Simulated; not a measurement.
Reactions of C2H7ClOSi, SMILES `CCO[SiH2]Cl`.

Gas-phase electronic energies from the program, PBE0-D4/def2-TZVP geometries. CCSD(T)/CBS is the MP2 limit (def2-TZVPP, def2-QZVPP) plus CCSD(T) − MP2 in def2-TZVPP, frozen cores. This one scheme is used for every species. Functionals use def2-TZVPP. For Ge outer-core shells are correlated without core-valence functions, which leaves a few kJ/mol of doubt a bond. Scalar relativity is left out up to krypton. Each species was taken in one conformer, which may not be the lowest.

| reaction | r2SCAN-D4 (kJ/mol) | ωB97M-V (kJ/mol) | MP2/CBS(def2) (kJ/mol) |
| --- | --- | --- | --- |
| `CCO[SiH2]Cl` + `[OH][AlH][Cl]` → `[OH][Al]([Cl])[SiH2]Cl` + ethanol | 103 | 111 | 115 |
| `CCO[SiH2]Cl` + `O[SiH](F)S` → `O[SiH](F)S[SiH2]Cl` + ethanol | 39 | 41 | 38 |
| `CCO[SiH2]Cl` + `SS` → `SS[SiH2]Cl` + ethanol | 43 | 46 | 41 |
| `CCO[SiH2]Cl` + `C[SiH](N)O` → `CN[SiH](C)O` + `CO[SiH2]Cl` | 53 | 52 | 55 |
| `CCO[SiH2]Cl` + acetic acid → `CC(=O)O[SiH2]Cl` + ethanol | 21 | 20 | 20 |
| `CCO[SiH2]Cl` + GeH₄ → `Cl[SiH2][GeH3]` + ethanol | 93 | 98 | 99 |
| `CCO[SiH2]Cl` + `CC(O)(O)F` → `COC(C)(O)F` + `CO[SiH2]Cl` | 66 | 65 | 71 |

Question: Give the CCSD(T)/CBS values in the same order. (Best estimate.)

Answer: Computed: 106, 41, 44, 53, 19, 94, 67 kJ/mol.

Largest T1 diagnostic: 0.015, for `CC(=O)O`.

Wall-clock times of runs on species here (4 to 14 atoms): PBE0-D4/def2-TZVPP single point (17 runs), 0.65 to 6 s each on 2 to 4 threads, plus one NVIDIA H100 GPU for 2 of the runs; PBE0-D4/def2-TZVP vibrational analysis (14 runs), 11 s to 5.1 min each on 2 to 4 threads. They ran on various AMD EPYC, Arm Neoverse and Intel Xeon processors (where recorded). Some hosts and some GPUs were shared, and the program was a development build.
